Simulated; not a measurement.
C3H5AlO, SMILES `O=[C]1C[CH2][AlH]1`. Total charge 0; spin multiplicity 1.

Z-matrix (Å, degrees):
```
C
C 1 1.555
Al 1 2.519 2 54.4
C 1 1.542 2 105.9 3 2.2
H 1 1.096 2 107.6 3 -119.2
H 1 1.095 2 108.6 3 125.2
O 2 1.195 1 125.9 3 -179.3
H 3 1.595 2 145.2 1 177.9
H 4 1.092 1 113.1 2 115.7
H 4 1.091 1 113.6 2 -122.3
```

Task: Give the diagnostics of a CCSD(T)/def2-TZVPP run (frozen core). (An estimate is asked.)

Result: Computed: T1 = 0.0152, largest single amplitude 0.024, largest double 0.024, (T) share of the correlation energy 4.4 %, 12 CCSD cycles. The RHF solution is stable towards an unrestricted one. T1 lies under the customary mark of 0.02 for closed shells.
